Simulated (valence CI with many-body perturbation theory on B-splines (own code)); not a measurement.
## Bh34+: input, log and results

Calculated by valence CI with perturbative core correlation (CI+MBPT): five valence electrons over a frozen Dirac-Fock core [Xe] 4f14, radial functions for each j: 3 s, 3 p, 2 d, 2 f, with the one-electron correlation potential Σ1 (screened to all orders), the two-electron term Σ2, the three-electron term Σ3, Breit, model QED; selected single and double excitations, second order for the rest, scaled by the run's own slope (own B-spline code, finite nucleus).

Command, and the settings that its task file holds:

```sh
python run_cv.py task.json out
```

```
atom Bh  Z=107  mass_number=270  rms_radius_fm=5.9733
core [Xe] 4f14
valence 5d5
avg = 1
basis = S
breit = 1
cap = 10000
capref = 1200
cscale = 1
de = 0.0
dress = 0
eps = 2e-08
extrap = 1
h = 0.27
hh = 1
l2 = 3
lcore = 6
maxit = 60
n2 = 5
natural = 1
nlev = 20
nno = [0, 0, 0, 0, 0]
nroot = 26
nsp = [3, 3, 2, 2, 0]
pt2 = 1
qed = 1
rpa = 1
s1 = 1
s2 = 1
s3 = 1
screen = 1
tol = 2e-05
whole = 1
```

It took 43 s on 1 thread of Arm Neoverse V2, with other jobs on the host.

Log. The first blocks belong to the next ion, which gives the ionisation energy. Fields: 2J, parity (1 odd), roots, reference size, generating configurations, candidates as configurations/state functions, variational space P, stored matrix elements, Davidson steps; e2 is the range of second-order energies in hartree. The first line gives the box (bohr), its intervals, the orbitals and the steps of their self-consistent field. Window is the range of levels sought, series limit the energy at which the first omitted orbital would enter, core excitation an estimate of the first excitation out of the core, left out the lowest levels not solved, and shifts from estimates the range by which levels moved from their first estimate, all in cm⁻¹.

```
rmax 5.4 intervals 59 orbitals 17 references ['5d5', '5d4 5f', '5d4 6s', '5d4 6p', '5d3 5f2'] scf 5 t 1.5
2J=0 par=0 roots 2 ref 7 generators 4 cand 209/353 P 164/273 nnz 0 it 0
2J=0 par=0 roots 2 ref 7 generators 11 cand 589/1152 P 233/405 nnz 0 it 0
   second order: generators 12 cand 595/1164 e2 -0.00000 -0.00000
reference levels 446, estimated 31, window 500611 1/cm; series limit 5234905, core excitation 1178816
2J=5 par=0 roots 7 ref 24 generators 11 cand 760/17617 P 254/2572 nnz 1.5e+06 it 4
2J=5 par=0 roots 7 ref 24 generators 13 cand 711/17053 P 317/3783 nnz 2.5e+06 it 5
   second order: generators 17 cand 798/17271 e2 -0.00002 -0.00001
2J=7 par=0 roots 6 ref 20 generators 9 cand 775/18936 P 235/2669 nnz 1.7e+06 it 4
2J=7 par=0 roots 6 ref 20 generators 11 cand 715/18179 P 290/3454 nnz 2.4e+06 it 5
   second order: generators 13 cand 803/18717 e2 -0.00002 -0.00001
2J=3 par=0 roots 5 ref 19 generators 8 cand 763/13660 P 257/2184 nnz 0 it 5
2J=3 par=0 roots 5 ref 19 generators 9 cand 712/13148 P 334/3215 nnz 1.7e+06 it 7
   second order: generators 14 cand 785/13341 e2 -0.00002 -0.00001
2J=11 par=0 roots 3 ref 7 generators 7 cand 755/14762 P 202/1778 nnz 0 it 4
2J=11 par=0 roots 3 ref 7 generators 10 cand 708/14276 P 234/2018 nnz 0 it 5
   second order: generators 12 cand 676/14036 e2 -0.00002 -0.00001
2J=9 par=0 roots 4 ref 14 generators 7 cand 773/17812 P 217/2135 nnz 0 it 6
2J=9 par=0 roots 4 ref 14 generators 9 cand 723/17262 P 264/2908 nnz 1.7e+06 it 5
   second order: generators 11 cand 676/16489 e2 -0.00002 -0.00001
2J=1 par=0 roots 3 ref 13 generators 7 cand 769/7494 P 245/1306 nnz 0 it 4
2J=1 par=0 roots 3 ref 13 generators 10 cand 708/7123 P 326/2070 nnz 0 it 5
   second order: generators 12 cand 777/7074 e2 -0.00001 -0.00001
2J=13 par=0 roots 1 ref 3 generators 2 cand 431/7986 P 138/996 nnz 0 it 0
2J=13 par=0 roots 1 ref 3 generators 5 cand 680/10817 P 170/1208 nnz 0 it 0
   second order: generators 6 cand 648/10605 e2 -0.00001 -0.00001
left out: unestimated 727451, estimated 688177, shifts from estimates -148 to 8
operators 4.7
```

The Davidson iterations converged. The settings are bad on purpose, so the numbers may not be properties of the ion.

No measured spectrum was set against this ion. As an estimate, large intervals hold to a few tenths of a per cent, small ones and those within an open d or f shell to about a per cent. Only levels of the ground parity were solved; by the run's estimate the other parity begins above the list, which can be wrong where configurations are misplaced.

| Quantity | Value |
| --- | --- |
| Valence energy | -226.7001 hartree |
| Ionisation energy | 1127.1 eV (NIST: 1126 ± 5 eV (theoretical)) |
| Reference configurations for the orbitals | 5d5, 5d4 5f, 5d4 6s, 5d4 6p, 5d3 5f2 |
| Radial orbitals | 17 |
| Box radius | 5.384 bohr |
| Largest variational space | 3783 |
| Lowest levels | (5d3/2^4 5d5/2) J=5/2 0, (5d3/2^3 5d5/2^2) J=5/2 [a] 202770, (5d3/2^3 5d5/2^2) J=7/2 [a] 231540, (5d3/2^3 5d5/2^2) J=3/2 [a] 235220, (5d3/2^3 5d5/2^2) J=11/2 238710, (5d3/2^3 5d5/2^2) J=9/2 249550, (5d3/2^3 5d5/2^2) J=5/2 [b] 258040, (5d3/2^3 5d5/2^2) J=1/2 267210, (5d3/2^3 5d5/2^2) J=7/2 [b] 268080, (5d3/2^3 5d5/2^2) J=3/2 [b] 310940, (5d3/2^2 5d5/2^3) J=5/2 [a] 431450, (5d3/2^2 5d5/2^3) J=7/2 [a] 453990, (5d3/2^2 5d5/2^3) J=11/2 458690, (5d3/2^2 5d5/2^3) J=9/2 [a] 461860 cm⁻¹ |

Levels are named by their leading jj configuration (3d3/2^4 stands for four electrons in 3d with j = 3/2), which in mixed levels can hold well under half, so a name can repeat and another be missing. Letters in brackets count levels of one name in rising energy.
